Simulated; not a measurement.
Lr1.875+, configuration [Xe] 4f14 5d10 5f14 6s1.125 6p6 7s2 (fractional occupations, a model configuration).

Method: Dirac Kohn-Sham, PBEsol, spin-unpolarised, spherical densities, finite nucleus; Fermi nuclear charge, rms radius 5.95 fm (estimated from 0.836 A^(1/3) + 0.57 fm); computed with a radial shooting solver on a logarithmic mesh with Libxc functionals.

Energy parts (eV):
part                       energy
total                 -1026275.01
kinetic                1350388.96
electron-nucleus      -2734956.97
Hartree                 374208.33
exchange-correlation    -15915.32

Orbitals (lengths in bohr, moments of r in powers of bohr; r(90%) holds 90 % of the orbital's charge):
orbital   occ.  eigenvalue (eV)       <r^4>  r(90%)   <1/r>  small-component weight
1s1/2        2        -153226.1   1.048e-07  0.0215   152.5                1.67e-01
2s1/2        2        -29950.95  0.00001333  0.0753   39.71                4.03e-02
2p1/2        2        -29056.25   7.275e-06  0.0643   39.86                4.06e-02
2p3/2        4        -22229.58  0.00001721  0.0801   26.01                3.25e-02
3s1/2        2        -7836.340   0.0004741   0.183   14.21                1.40e-02
3p1/2        2        -7412.790   0.0003911   0.175   14.16                1.41e-02
3p3/2        4        -5794.266   0.0007290   0.204   10.47                1.16e-02
3d3/2        4        -5128.135   0.0004476   0.181   10.38                1.15e-02
3d5/2        6        -4824.662   0.0005294   0.189   9.734                1.10e-02
4s1/2        2        -2136.196    0.009131   0.381   6.090                5.32e-03
4p1/2        2        -1935.943    0.008994   0.380   5.992                5.23e-03
4p3/2        4        -1490.711     0.01554   0.435   4.731                4.30e-03
4d3/2        4        -1175.458     0.01528   0.436   4.561                4.08e-03
4d5/2        6        -1097.869     0.01759   0.451   4.333                3.87e-03
4f5/2        6        -682.3058     0.01576   0.440   4.103                3.52e-03
4f7/2        8        -660.3745     0.01683   0.447   4.017                3.44e-03
5s1/2        2        -515.5572      0.1443   0.755   2.782                1.89e-03
5p1/2        2        -430.9039      0.1639   0.781   2.673                1.79e-03
5p3/2        4        -312.3994      0.2880   0.899   2.183                1.42e-03
5d3/2        4        -188.6833      0.4288   0.996   1.965                1.19e-03
5d5/2        6        -171.3369      0.5042    1.04   1.871                1.12e-03
5f5/2        6         -33.7736       2.401    1.50   1.384                6.51e-04
5f7/2        8         -31.0525       2.781    1.56   1.342                6.18e-04
6s1/2    1.125         -90.7072       3.319    1.66   1.164                4.71e-04
6p1/2        2         -64.4870       5.068    1.84   1.045                3.86e-04
6p3/2        4         -45.1298       10.72    2.23  0.8376                2.65e-04
7s1/2        2         -18.9599       125.3    4.12  0.4372                7.64e-05

The highest occupied level is 7s1/2 at -18.960 eV. The electron density at the nucleus is 1.571e+07 e/bohr^3. The density falls to 0.001 e/bohr^3 at r = 4.31 bohr.

Time and hardware: the run behind this took 0.21 s of wall time on one thread (processor not recorded).
